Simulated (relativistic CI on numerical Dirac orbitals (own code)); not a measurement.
# Inner-shell lines of Bh84+

Computed by Dirac-Coulomb-Breit CI, KLI orbitals optimised for each configuration, a model potential for QED, unscaled Slater integrals (own radial code, finite nucleus).

Configurations in the expansion (outside the closed core 1s2 2p6 3s2 3p6): 2s2 3d5, 2s 3d5 4p. Levels of other configurations are missing.

The table holds the strongest lines. The upper levels have an inner-shell vacancy. Auger decay, open to those above the ionisation limit, is not computed, and radiative decays to configurations outside the model are missing too. Absolute energies can be off by a few tenths of a per cent, so close lines can change order. LS names give the leading component, which can be well under half, for lower levels too. Brackets number the levels in order of energy.

| E (eV) | Upper | Lower | A (s⁻¹) | gA (s⁻¹) |
| --- | --- | --- | --- | --- |
| 33142.5 | 2s 3d5 4p 4D°_7/2 [38] | 2s2 3d5 2D_5/2 [1] | 8.34e+14 | 6.68e+15 |
| 33151.1 | 2s 3d5 4p 4H°_13/2 [44] | 2s2 3d5 2H_11/2 [3] | 8.38e+14 | 1.17e+16 |
| 33151.8 | 2s 3d5 4p 4G°_11/2 [50] | 2s2 3d5 2G_9/2 [6] | 6.35e+14 | 7.62e+15 |
| 33152.9 | 2s 3d5 4p 4F°_9/2 [45] | 2s2 3d5 4G_7/2 [4] | 7.41e+14 | 7.41e+15 |
| 33154.2 | 2s 3d5 4p 6P°_7/2 [43] | 2s2 3d5 6S_5/2 [2] | 7.73e+14 | 6.18e+15 |
| 33156.3 | 2s 3d5 4p 2G°_9/2 [62] | 2s2 3d5 2G_7/2 [8] | 7.07e+14 | 7.07e+15 |
| 33156.7 | 2s 3d5 4p 4F°_7/2 [56] | 2s2 3d5 2D_5/2 [7] | 7.39e+14 | 5.91e+15 |
| 33163.8 | 2s 3d5 4p 4H°_13/2 [79] | 2s2 3d5 4G_11/2 [12] | 7.60e+14 | 1.06e+16 |
| 33164.0 | 2s 3d5 4p 2K°_15/2 [82] | 2s2 3d5 2I_13/2 [15] | 8.40e+14 | 1.34e+16 |
| 33168.0 | 2s 3d5 4p 6P°_7/2 [78] | 2s2 3d5 6S_5/2 [11] | 7.06e+14 | 5.64e+15 |
| 33168.6 | 2s 3d5 4p 4G°_11/2 [98] | 2s2 3d5 2H_9/2 [19] | 4.58e+14 | 5.50e+15 |
| 33168.7 | 2s 3d5 4p 2H°_11/2 [135] | 2s2 3d5 2G_9/2 [25] | 8.38e+14 | 1.01e+16 |
| 33171.9 | 2s 3d5 4p 4H°_13/2 [86] | 2s2 3d5 2I_13/2 [15] | 4.39e+14 | 6.15e+15 |
| 33172.2 | 2s 3d5 4p 4H°_9/2 [107] | 2s2 3d5 2G_7/2 [20] | 6.54e+14 | 6.54e+15 |
| 33172.9 | 2s 3d5 4p 4G°_7/2 [93] | 2s2 3d5 2F_5/2 [17] | 7.64e+14 | 6.12e+15 |
| 33173.6 | 2s 3d5 4p 2F°_7/2 [145] | 2s2 3d5 2D_5/2 [27] | 8.39e+14 | 6.71e+15 |
| 33181.3 | 2s 3d5 4p 2I°_13/2 [168] | 2s2 3d5 2H_11/2 [29] | 8.41e+14 | 1.18e+16 |
| 33181.6 | 2s 3d5 4p 4G°_11/2 [184] | 2s2 3d5 2G_9/2 [32] | 6.41e+14 | 7.69e+15 |
| 33182.9 | 2s 3d5 4p 2G°_9/2 [61] | 2s2 3d5 2H_11/2 [3] | 5.48e+14 | 5.48e+15 |
| 33182.9 | 2s 3d5 4p 4G°_9/2 [172] | 2s2 3d5 2F_7/2 [30] | 7.56e+14 | 7.56e+15 |
| 33185.0 | 2s 3d5 4p 4D°_7/2 [160] | 2s2 3d5 4P_5/2 [28] | 7.69e+14 | 6.15e+15 |
| 33186.7 | 2s 3d5 4p 2G°_9/2 [219] | 2s2 3d5 2G_7/2 [34] | 7.75e+14 | 7.75e+15 |
| 33186.7 | 2s 3d5 4p 2F°_7/2 [209] | 2s2 3d5 2D_5/2 [33] | 7.20e+14 | 5.76e+15 |
| 33193.9 | 2s 3d5 4p 2K°_13/2 [104] | 2s2 3d5 2I_13/2 [15] | 4.00e+14 | 5.60e+15 |
| 33195.6 | 2s 3d5 4p 2F°_7/2 [142] | 2s2 3d5 2G_9/2 [25] | 8.20e+14 | 6.56e+15 |
| 33200.8 | 2s 3d5 4p 2H°_11/2 [116] | 2s2 3d5 2I_13/2 [15] | 7.13e+14 | 8.55e+15 |
| 33202.9 | 2s 3d5 4p 2F°_7/2 [320] | 2s2 3d5 2D_5/2 [37] | 8.15e+14 | 6.52e+15 |
| 33212.4 | 2s 3d5 4p 2G°_9/2 [215] | 2s2 3d5 2H_11/2 [29] | 6.51e+14 | 6.51e+15 |
| 33999.9 | 2s 3d5 4p 2H°_11/2 [271] | 2s2 3d5 2I_13/2 [15] | 4.82e+14 | 5.79e+15 |
| 34007.5 | 2s 3d5 4p 2I°_13/2 [186] | 2s2 3d5 2H_11/2 [3] | 4.40e+14 | 6.16e+15 |
| 34009.5 | 2s 3d5 4p 2H°_11/2 [213] | 2s2 3d5 2G_9/2 [6] | 4.52e+14 | 5.42e+15 |
| 34020.6 | 2s 3d5 4p 2H°_11/2 [362] | 2s2 3d5 2G_9/2 [25] | 4.60e+14 | 5.52e+15 |
| 34020.8 | 2s 3d5 4p 2K°_15/2 [292] | 2s2 3d5 2I_13/2 [15] | 4.73e+14 | 7.57e+15 |
| 34022.1 | 2s 3d5 4p 4H°_13/2 [282] | 2s2 3d5 4G_11/2 [12] | 4.39e+14 | 6.14e+15 |
| 34034.4 | 2s 3d5 4p 2I°_13/2 [409] | 2s2 3d5 2H_11/2 [29] | 4.02e+14 | 5.63e+15 |

Timing: the calculation behind this took 0.41 s of wall time on one thread (processor not recorded).
